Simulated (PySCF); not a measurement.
Species: C5H7OSi (charge -1).
Z-matrix (Å and degrees, GFN2-xTB geometry), rows numbered from 1:
```
Si
O   1  1.5828
C   2  1.3982  1  133.31
C   3  1.3909  2  126.69  1     0.49
C   4  1.3955  3  107.16  2   179.85
C   5  1.3923  4  108.22  3    -0.02
C   3  1.3928  2  124.06  1  -179.66
H   1  1.4691  2  101.55  3  -179.36
H   1  1.4777  2  115.72  3    62.61
H   1  1.4777  2  115.82  3   -61.21
H   4  1.0819  3  125.26  2    -0.18
H   5  1.0832  4  125.73  3  -179.93
H   6  1.0832  5  126.04  4  -179.96
H   7  1.0804  3  126.11  2     0.09
```

Computed geometry: GFN2-xTB, gas phase.

Masses are those of the commonest isotopes; rigid-rotor values at the optimised geometry. The values belong to one conformer with, in the numbering `[SiH3:1][O:2][c-:3]1[cH:4][cH:5][cH:6][cH:7]1`, Si1–O2–C3–C4 0°.

**Question.** What are A, B and C (MHz)?

**Answer.** Ia = 68.41, Ib = 395.93, Ic = 458.79 u·Å²; 505379 MHz·u·Å²/I gives A = 7387, B = 1276, C = 1102 MHz.

**Question.** What kind of rotor is it?

**Answer.** A near-prolate asymmetric top: κ = (2 × 1276 − 7387 − 1102)/(7387 − 1102) = -0.94.

**Question.** Is it planar, by Δ = Ic − Ia − Ib?

**Answer.** Not planar: Δ = Ic − Ia − Ib = -5.56 u·Å². For a rigid frame Δ = −2 Σ m c², so Σ m c² = 2.78 u·Å² lies off the ab plane, practically all of it from hydrogen. The atom farthest from that plane is 1.19 Å away.

**Question.** Give the other two planar moments, Paa and Pbb, and the rms extents of the mass along the axes.

**Answer.** Paa = Σ m a² = (Ib + Ic − Ia)/2 = 393.15 and Pbb = Σ m b² = (Ia + Ic − Ib)/2 = 65.64 u·Å². With the mass M = 111.03 u, the rms extents √(P/M) along a, b and c are 1.88, 0.77, 0.16 Å.

**Question.** Estimate the classical rotational partition function at 10 K, 50 K and 100 K.

**Answer.** Point group Cs, symmetry number σ = 1; q = (√π/σ)·√((kT/h)³/(ABC)), k/h = 20836.6 MHz/K: 1650 at 10 K, 18500 at 50 K, 52300 at 100 K.

GFN2-xTB frequencies: not computed here. These are rigid-rotor constants of the computed structure; measured ground-state constants (B0) also hold zero-point vibration.

The TDDFT wB97X-D/def2-SVPD run behind this (14 atoms in its input) took 29 s on one thread (processor not recorded).
